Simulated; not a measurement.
Total energies of `COC1OC(OC2OC(C)c3ccccc32)c2ccccc21` from the program at PBE0-D4/def2-TZVP, gas phase (1 Eh = 27.2114 eV = 2625.5 kJ/mol). The reference geometry is relaxed at r2SCAN-D4/def2-SVP.

```json
{"state": "charge 0 singlet", "geometry": "reference", "energy (Eh)": "-996.90461"}
{"state": "charge 1 doublet", "geometry": "reference", "energy (Eh)": "-996.59554"}
{"state": "charge -1 doublet", "geometry": "reference", "energy (Eh)": "-996.88233"}
{"state": "free C atom (triplet)", "geometry": "–", "energy (Eh)": "-37.80537"}
{"state": "free O atom (triplet)", "geometry": "–", "energy (Eh)": "-75.01860"}
{"state": "free H atom (doublet)", "geometry": "–", "energy (Eh)": "-0.50104"}
```

Single mean-field runs in def2-TZVP are fitted with def2-universal-jkfit.

Question: Work out the vertical ionisation energy to the doublet.

Answer: E(charge 1 doublet) − E(charge 0 singlet) = -996.59554 − (-996.90461) = 0.30907 Eh = 8.41 eV. For comparison, −ε of the highest occupied level is 7.07 eV at this level, 1.34 eV less.

Question: Work out the vertical electron affinity, to the doublet.

Answer: E(charge 0 singlet) − E(charge -1 doublet) = -996.90461 − (-996.88233) = -0.02228 Eh = -0.61 eV; negative, so the extra electron isn't bound. The basis lacks diffuse functions, which makes affinities too small.

Question: Give the fundamental gap IE − EA, the Mulliken electronegativity (IE + EA)/2 and the hardness (IE − EA)/2.

Answer: From the values in Eh: IE − EA = 0.30907 − (-0.02228) = 0.33135 Eh = 9.02 eV; (IE + EA)/2 = 3.90 eV; (IE − EA)/2 = 4.51 eV. The HOMO–LUMO gap of the same run is 6.50 eV, 2.52 eV smaller than the fundamental gap.

Question: What is the binding energy per atom against free atoms?

Answer: Atoms: 18 × (-37.80537) + 4 × (-75.01860) + 18 × (-0.50104) = -989.58978 Eh. Binding: -989.58978 − (-996.90461) = 7.31483 Eh = 199.05 eV, or 4.98 eV for each of 40 atoms (no zero-point energy, no counterpoise term).

At PBE0-D4/def2-TZVP the highest occupied level of the charge -1 doublet lies above zero (up to 1.88 eV). By energy differences it is unbound by 0.61 eV (vertical, to the charge 0 singlet, at PBE0-D4/def2-TZVP) and held by the finite basis.

Run times: 3 timed runs behind this (PBE0-D4/def2-TZVP single point; inputs of 40 atoms) needed 5.5 to 26 s of wall time each, on one NVIDIA H100 GPU, with 2 threads of AMD EPYC 7R13. Launch command: `dft run in.yaml --threads 2 --pin off --events-out ev --progress --plain --max-ram 32768MiB --backend cuda --devices 0, --max-vram 18GiB`. The hosts and some GPUs were shared, and the program was a development build.
